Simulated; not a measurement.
# Molecular dynamics of ClH5Sn

Input file:

```yaml
crystal:
  periodic: [false, false, false]
  atoms:
    - { symbol: Sn, position_ang: [-0.241753, 0.0, -0.207794] }
    - { symbol: Cl, position_ang: [0.002636, 0.0, 2.707591] }
    - { symbol: H, position_ang: [1.462089, 0.0, 0.003119] }
    - { symbol: H, position_ang: [-0.785822, 1.45809, -0.944126] }
    - { symbol: H, position_ang: [-0.785823, -1.458089, -0.944126] }
    - { symbol: H, position_ang: [-1.86665, 0.0, 0.947151] }
    - { symbol: H, position_ang: [-1.340474, 0.0, 1.755986] }
basis:
  gaussian: { orbitals: def2-mTZVP }
hamiltonian:
  xc: pbe
  dispersion: d4
md:
  timestep: 0.5
  n_steps: 200
  ensemble: nve
  temperature: 300.0
  initial_velocities: maxwell_boltzmann
  seed: 11454
```

Launched with:

```bash
$ dft run input.yaml --threads 1 --pin off --max-ram 2048MiB --backend cpu --events-out ev --progress --plain --runs-dir out
```

It starts at the highest image of a converged band. Of that band: A vibrational analysis at the climbing image gives 2 clearly imaginary modes (958i, 132i cm⁻¹): a point of higher order. A lower path may pass nearby, or the ends, which weren't checked, may share the extra mode.

Output, in part (step lines, the closing report, with atoms numbered from 0):

```
md step     0: t =     0.00 fs  T =   300.0 K  F+E_penalty+E_count = -18428.13897807 eV  E_kin = 0.193890 eV  conserved = -18427.94508807 eV  (25 SCF iters)
md step     1: t =     0.50 fs  T =   296.9 K  F+E_penalty+E_count = -18428.13694392 eV  E_kin = 0.191872 eV  conserved = -18427.94507231 eV  (27 SCF iters)
md step     2: t =     1.00 fs  T =   287.7 K  F+E_penalty+E_count = -18428.13096561 eV  E_kin = 0.185935 eV  conserved = -18427.94503089 eV  (28 SCF iters)
md step     3: t =     1.50 fs  T =   273.4 K  F+E_penalty+E_count = -18428.12168888 eV  E_kin = 0.176721 eV  conserved = -18427.94496794 eV  (28 SCF iters)
md step     4: t =     2.00 fs  T =   255.6 K  F+E_penalty+E_count = -18428.11009850 eV  E_kin = 0.165208 eV  conserved = -18427.94489057 eV  (28 SCF iters)
md step     5: t =     2.50 fs  T =   236.1 K  F+E_penalty+E_count = -18428.09740568 eV  E_kin = 0.152597 eV  conserved = -18427.94480825 eV  (28 SCF iters)
md step     6: t =     3.00 fs  T =   216.9 K  F+E_penalty+E_count = -18428.08490003 eV  E_kin = 0.140169 eV  conserved = -18427.94473133 eV  (27 SCF iters)
md step     7: t =     3.50 fs  T =   199.8 K  F+E_penalty+E_count = -18428.07378756 eV  E_kin = 0.129118 eV  conserved = -18427.94466932 eV  (27 SCF iters)
[... lines left out ...]
Total energy: -18428.86747032 eV, -677.2483879993 hartree
Atom 0 at    -0.282622     0.019370    -0.588950 Å, force    -0.946525     0.542977     0.289880 eV/Å
Atom 1 at     0.101493    -0.077816     3.941541 Å, force     1.797883    -0.858466    -1.318628 eV/Å
Atom 2 at     1.120542     0.995952    -0.419552 Å, force     0.022711     0.053537     0.352077 eV/Å
Atom 3 at    -0.380020     0.035082    -2.337565 Å, force    -0.350864    -0.135248     0.336015 eV/Å
Atom 4 at    -0.128423    -1.541339     0.069262 Å, force     0.232440    -0.312941    -0.043150 eV/Å
Atom 5 at    -1.760089     0.598323     0.378397 Å, force     1.039445    -0.146621    -0.900216 eV/Å
Atom 6 at    -0.832321     0.367543     4.619042 Å, force    -1.795090     0.856761     1.284022 eV/Å
Dipole moment:    -0.189931     0.085307     0.180520 e Å
```

The steps, from the saved trajectory:

```tsv
time (fs)	T (K)	potential energy less start (eV)	conserved less start (meV/atom)
0	300	0.000	0.00
3	217	0.054	0.05
6	180	0.078	0.06
9	259	0.027	0.04
12	365	-0.042	-0.01
15	393	-0.060	0.07
18	643	-0.222	-0.09
21	714	-0.267	0.04
24	903	-0.390	-0.03
27	887	-0.380	-0.05
30	827	-0.340	0.04
33	1001	-0.454	-0.04
36	979	-0.439	0.02
39	1077	-0.503	-0.04
42	1306	-0.650	-0.07
45	1319	-0.658	-0.01
48	1267	-0.625	0.08
51	1485	-0.767	-0.12
54	1414	-0.720	-0.05
57	1337	-0.670	0.06
60	1549	-0.808	-0.03
63	1602	-0.842	-0.08
66	1530	-0.795	0.02
69	1687	-0.897	-0.03
72	1675	-0.889	-0.04
75	1530	-0.795	0.01
78	1651	-0.874	-0.10
81	1551	-0.809	0.02
84	1480	-0.762	0.08
87	1708	-0.911	-0.07
90	1752	-0.939	-0.13
93	1536	-0.798	0.09
96	1676	-0.890	-0.07
99	1559	-0.814	-0.03
```

The run went to its last step. The conserved energy stayed within 0.17 meV per atom of its start (net change 0.13 meV per atom), so the integration is sound. The kinetic energy rose, since the run started high on the potential surface and went downhill. It ends in pieces (ClH + H4Sn), so much of that is their flight and rotation, not heat. A run of 0.1 ps of so small a system gives no equilibrium averages. The orbitals stay closed-shell, which can raise the energy where a bond breaks towards radicals; this wasn't checked here.

Between its relaxed ends the band would form Sn1–H6, Cl2–H7 and break Sn1–Cl2, H6–H7. These pairs go: Sn1–H6 1.99 → 1.86 Å, Cl2–H7 1.65 → 1.24 Å, Sn1–Cl2 2.93 → 4.55 Å, H6–H7 0.96 → 4.35 Å. In the last frame they stand as after the step (other bonds may differ from the relaxed reactants and products). It ends as ClH + H4Sn. Pairs count as bonded within 1.25 times the sum of covalent radii (0.12 Å more for H–H).

Last frame:

```xyz
7
Properties=species:S:1:pos:R:3
Sn -0.283 0.019 -0.589
Cl 0.102 -0.078 3.942
H 1.121 0.996 -0.420
H -0.380 0.035 -2.338
H -0.128 -1.541 0.069
H -1.760 0.598 0.378
H -0.832 0.367 4.619
```

Run time: 4.5 min on 1 thread of AMD EPYC 7R43 64-Core Processor (Zen 3) (shared host), peak memory 0.14 GiB.
